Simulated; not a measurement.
All-electron atom: the hafnium ion Hf4+ in [Xe] 4f13 6s1 (not the ground configuration).

All-electron calculation, Dirac Kohn-Sham, BLYP, spin-unpolarised, spherical densities, point nucleus; open shells fill j = l - 1/2 first. Program: a radial shooting solver on a logarithmic mesh with Libxc functionals.

Energy parts (eV):
part                       energy
total                  -410751.33
kinetic                 459622.56
electron-nucleus      -1019432.47
Hartree                 157459.97
exchange-correlation     -8401.39

Orbitals (lengths in bohr, moments of r in powers of bohr):
| orbital | occ. | eigenvalue (eV) | <r^2> | small-component weight |
|---|---|---|---|---|
| 1s1/2 | 2 | -65261.99 | 0.0004949 | 7.34e-02 |
| 2s1/2 | 2 | -11199.34 | 0.007581 | 1.65e-02 |
| 2p1/2 | 2 | -10698.12 | 0.005432 | 1.66e-02 |
| 2p3/2 | 4 | -9505.873 | 0.006638 | 1.51e-02 |
| 3s1/2 | 2 | -2594.460 | 0.04968 | 5.41e-03 |
| 3p1/2 | 2 | -2372.425 | 0.04571 | 5.35e-03 |
| 3p3/2 | 4 | -2116.960 | 0.05238 | 4.91e-03 |
| 3d3/2 | 4 | -1741.348 | 0.04080 | 4.80e-03 |
| 3d5/2 | 6 | -1685.642 | 0.04264 | 4.68e-03 |
| 4s1/2 | 2 | -566.1133 | 0.2470 | 1.77e-03 |
| 4p1/2 | 2 | -475.1429 | 0.2558 | 1.68e-03 |
| 4p3/2 | 4 | -416.4043 | 0.2920 | 1.52e-03 |
| 4d3/2 | 4 | -266.8950 | 0.3216 | 1.33e-03 |
| 4d5/2 | 6 | -256.0987 | 0.3354 | 1.28e-03 |
| 5s1/2 | 2 | -115.7690 | 1.370 | 3.97e-04 |
| 5p1/2 | 2 | -88.8549 | 1.651 | 3.30e-04 |
| 5p3/2 | 4 | -80.0561 | 1.903 | 2.90e-04 |
| 4f5/2 | 6 | -70.9815 | 0.5155 | 8.81e-04 |
| 4f7/2 | 7 | -69.1426 | 0.5318 | 8.62e-04 |
| 6s1/2 | 1 | -38.1114 | 7.071 | 9.28e-05 |

The highest occupied level is 6s1/2 at -38.111 eV. Summed over all electrons, <r^2> = 33.88 bohr^2, which gives a Langevin (diamagnetic) susceptibility term of -26.8 x 10^-6 cm^3/mol.

The calculation behind this took 0.18 s (wall time) on one thread (processor not recorded).
